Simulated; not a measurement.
A set of 12 reactions (bond dissociation), with CCSD(T)/CBS values in kJ/mol:

```csv
reaction,ΔE
`F[SiH2]C[SiH3]` → `[CH2][SiH3]`• + `F[SiH2]`•,406.7
`O[SiH]([SiH3])Cl` → Cl• + `O[SiH][SiH3]`•,479.3
`FC[SiH2][SiH3]` → `[CH2]F`• + `[SiH2][SiH3]`•,347.4
`N[SiH2]SS` → `[SH]`• + `N[SiH2][S]`•,286.9
`C[O][In]([OH])[O]C(C)C` → `C[O][In][OH]`• + `CC(C)[O]`•,338.0
`C[SiH](F)[SeH]` → F• + `C[SiH][SeH]`•,657.6
`[OH][GeH2][O][SiH3]` → `[O][GeH2][OH]`• + `[SiH3]`•,553.9
`O[Si@H](F)[Si@H](O)F` → 2 `O[SiH]F`•,338.9
`[F][GaH][O][SiH3]` → F• + `[SiH3][O][GaH]`•,568.0
`CO[SiH](C)O` → H• + `CO[Si](C)O`•,423.3
`O[Si](Cl)(Cl)O[SiH3]` → `[O][Si](O)(Cl)Cl`• + `[SiH3]`•,579.9
`F[SiH2]C[SiH3]` → H• + `F[SiH2]C[SiH2]`•,411.0
```

Isolated molecules relaxed with PBE0-D4/def2-TZVP; ΔE leaves out vibrations. CCSD(T)/CBS is the MP2 limit (def2-TZVPP, def2-QZVPP) plus CCSD(T) − MP2 in def2-TZVPP, frozen cores. This one scheme is used for every species, atoms too. DFT in def2-TZVPP. B3LYP here is the variant with VWN-RPA as its local correlation; programs differ in this. No spin–orbit coupling; open shells (•) take unrestricted orbitals. Spin–orbit coupling would lower the free atoms: a little for Cl, F. Elements past krypton have def2 core potentials. Bonds to Ga, Ge, In, Se are less sure, by a few kJ/mol each and by 10 to 20 or more in all where they break to atoms, as the def2 sets lack core-valence functions. Scalar relativity is left out up to krypton. One conformer a species, not always the lowest.

(1) Give the mean, mean absolute and largest difference (level minus CCSD(T)/CBS, kJ/mol) for: r2SCAN-D4, PBE0-D4, B3LYP-D4, PBE, r2SCAN, PBE0, B3LYP, HF/def2-TZVPP, MP2/def2-TZVPP, CCSD/def2-TZVPP, HF/def2-QZVPP, SCS-MP2/def2-QZVPP, HF/CBS(def2), CCSD/CBS(def2). (An estimate is asked.)

The largest T1 diagnostic in the set is 0.022, for `C[O][In][OH]`• (customary mark 0.045).

CCSD(T)/CBS is a level of theory with its own doubt, and the functionals carry their triple-zeta basis error, so these figures describe this set and don't rank the functionals.

Answers

(1) The program gave:
| level | mean | mean absolute | largest |
| --- | --- | --- | --- |
| r2SCAN-D4 | -31.5 | 31.5 | -59.1 |
| PBE0-D4 | -26.2 | 26.2 | -51.9 |
| B3LYP-D4 | -26.9 | 26.9 | -61.8 |
| PBE | -33.4 | 33.4 | -69.6 |
| r2SCAN | -33.3 | 33.3 | -63.2 |
| PBE0 | -32.0 | 32.0 | -63.4 |
| B3LYP | -37.3 | 37.3 | -81.7 |
| HF/def2-TZVPP | -128.6 | 128.6 | -174.1 |
| MP2/def2-TZVPP | 4.9 | 12.8 | 22.2 |
| CCSD/def2-TZVPP | -22.7 | 22.7 | -36.7 |
| HF/def2-QZVPP | -128.2 | 128.2 | -171.6 |
| SCS-MP2/def2-QZVPP | 8.5 | 9.0 | 20.6 |
| HF/CBS(def2) | -128.1 | 128.1 | -171.2 |
| CCSD/CBS(def2) | -7.8 | 7.9 | -15.4 |

Wall-clock times of runs on species here (2 to 19 atoms): PBE0-D4/def2-TZVPP single point (28 runs), 0.6 to 71 s each on 2 to 4 threads, plus one NVIDIA H100 GPU for 3 of the runs; r2SCAN-D4/def2-TZVPP single point (28 runs), 1.6 to 27 s each on 2 to 4 threads, plus one NVIDIA H100 GPU for 3 of the runs; PBE0-D4/def2-TZVP relaxation (28 runs), 1.9 s to 2.1 min each on 2 to 4 threads, plus one NVIDIA H100 GPU for 5 of the runs; PBE0-D4/def2-TZVP vibrational analysis (21 runs), 3.9 s to 3.2 min each on 2 to 4 threads, plus one NVIDIA H100 GPU for one of the runs. They ran on various AMD EPYC and Arm Neoverse processors (where recorded). Some hosts and some GPUs were shared, and the program was a development build.
